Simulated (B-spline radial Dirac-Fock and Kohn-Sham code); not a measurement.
# X-ray scattering factor of Tc⁴⁺

System: Tc⁴⁺ in the configuration 1s2 2s2 2p6 3s2 3p6 3d10 4s2 4p6 4d2 5p1 (not the ground configuration).

Model: Dirac-Fock densities. Program: a radial B-spline solver. f₀ is the Fourier transform of the spherical electron density, S the Waller-Hartree incoherent function, and s = sin θ/λ.

```
s (Å⁻¹)      f₀       S
      0  39.000   0.000
   0.05  38.500   0.634
    0.1  37.151   2.089
   0.15  35.289   3.721
    0.2  33.221   5.336
   0.25  31.129   6.931
    0.3  29.101   8.472
   0.35  27.187   9.931
    0.4  25.424  11.309
   0.45  23.835  12.608
    0.5  22.422  13.822
    0.6  20.058  15.981
    0.7  18.131  17.795
    0.8  16.446  19.345
    0.9  14.897  20.723
      1  13.448  21.985
    1.1  12.109  23.158
    1.2  10.900  24.247
    1.4   8.925  26.184
    1.6   7.528  27.822
    1.8   6.587  29.195
      2   5.951  30.344
    2.5   4.940  32.507
      3   4.125  34.021
    3.5   3.362  35.115
      4   2.712  35.904
      5   1.848  36.886
      6   1.419  37.449
```

f₀ starts at the number of electrons, 39, and has fallen to half at s ≈ 0.63 Å⁻¹. The sum of ⟨r²⟩ over the electrons is 27.91 bohr².

Values without a named source are computed, but for edge energies of neutral atoms, which are taken from tables.
